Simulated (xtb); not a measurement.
C3H5O (SMILES [CH2]C(C)=O), doublet, at a GFN2-xTB geometry, atoms displaced at random by about 0.06 Å a coordinate; xtb with GFN2-xTB.

This input is right and runs as meant.

xtb was given this input:
```
$ xtb mol.xyz --gfn 2 --chrg 0 --uhf 1 --opt --json

# file mol.xyz
9

C      1.21769434     0.17678957     0.61840982
C     -0.01991595    -0.04803963    -0.09597486
C     -1.24574012     0.50257922     0.47895003
O      0.11087322    -0.64610918    -1.20445920
H      1.18660634     0.68968993     1.41090547
H      2.19683112    -0.24934649     0.35987435
H     -1.49978143     0.16845739     1.40212873
H     -2.06570891     0.24562493    -0.22943810
H     -1.12224690     1.60256653     0.55874940
```

It converges to -12.94617 Eh.

Edit:
```diff
-$ xtb mol.xyz --gfn 2 --chrg 0 --uhf 1 --opt --json
+$ xtb mol.xyz --gfn 2 --chrg 0 --uhf 1 --opt --solvent --json
```

Question: What happens when this is run?

Answer: An option is misspelt. The program ignores the option; the run is otherwise unchanged.

Edit:
```diff
-$ xtb mol.xyz --gfn 2 --chrg 0 --uhf 1 --opt --json
+$ xtb mol.xyz --gfn 3 --chrg 0 --uhf 1 --opt --json
```

Question: What happens when this is run?

Answer: --gfn 3 names no method. The program accepts it and gives the same energy as the correct input, -12.94617 Eh, so here the slip does no harm.

Edit:
```diff
-$ xtb mol.xyz --gfn 2 --chrg 0 --uhf 1 --opt --json
+$ xtb mol.xyz --gfn 2 --chrg 0 --uhf 1 --opt --iterations 3 --json
```

Question: What happens when this is run?

Answer: --iterations 3 is too few SCF cycles. The run doesn't converge: `-1- scf: Self consistent charge iterator did not converge`.
